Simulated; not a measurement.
Reactions of CH$_{5}$ClOSSi, SMILES `OC(Cl)[SiH2]S`.

Isolated molecules relaxed with PBE0-D4/def2-TZVP; ΔE leaves out vibrations. CCSD(T)/CBS adds triple-zeta CCSD(T) − MP2 to the extrapolated MP2 energy (def2 sets, frozen cores). This one scheme is used for every species, atoms too. For atomizations the MP2-based limit and the directly extrapolated one differ by several kJ/mol either way, and by 10 to 25 for some Ge, Se and Sn compounds, so smaller differences from it don't rank the levels. DFT in def2-TZVPP. No spin–orbit coupling; open shells (•) take unrestricted orbitals. Spin–orbit coupling would lower the free atoms: a little for C, Cl, O, S, Si. One conformer a species, not always the lowest.

```
                                                 reaction  r2SCAN-D4 (eV)  CCSD(T)/CBS(def2) (eV)
         `OC(Cl)[SiH2]S` + CH₃OH → `COC(O)Cl` + `[SiH3]S`            0.25                    0.30
            `OC(Cl)[SiH2]S` + H₂O → `O[SiH2]C(O)Cl` + H₂S           -0.26                   -0.27
        `OC(Cl)[SiH2]S` → C• + Cl• + 5 H• + O• + S• + Si•           34.33                   34.21
            `OC(Cl)[SiH2]S` + NH₃ → `N[SiH2]C(O)Cl` + H₂S            0.11                    0.10
`OC(Cl)[SiH2]S` + `O[SiH3]` → `OC(Cl)O[SiH3]` + `[SiH3]S`            0.42                    0.46
                        `OC(Cl)[SiH2]S` → `C[Si](O)(S)Cl`           -3.78                   -3.83
              `OC(Cl)[SiH2]S` + H₂ → `OC([SiH3])Cl` + H₂S            0.60                    0.51
             `OC(Cl)[SiH2]S` + H–F → `OC(F)[SiH2]S` + HCl            0.08                    0.19
             `OC(Cl)[SiH2]S` + NH₃ → `NC(O)[SiH2]S` + HCl            0.16                    0.11
                `OC(Cl)[SiH2]S` + H₂ → `S[SiH2]CCl` + H₂O           -0.83                   -1.02
```

Largest T1 diagnostic: 0.012, for `OC(F)[SiH2]S`.

Wall-clock times of runs on species here (2 to 12 atoms): PBE0-D4/def2-TZVPP single point (19 runs), 0.05 to 3.7 s each; r2SCAN-D4/def2-TZVPP single point (19 runs), 0.2 to 6 s each; PBE0-D4/def2-TZVP relaxation (19 runs), 0.15 to 63 s each; PBE0-D4/def2-TZVP vibrational analysis (17 runs), 0.15 s to 3 min each; CCSD(T)/def2-TZVPP single point (19 runs), 0.1 s to 3.2 min each. They ran on 2 to 4 threads of various AMD EPYC, Arm Neoverse and Intel Xeon processors (where recorded). Some hosts were shared, and the program was a development build.
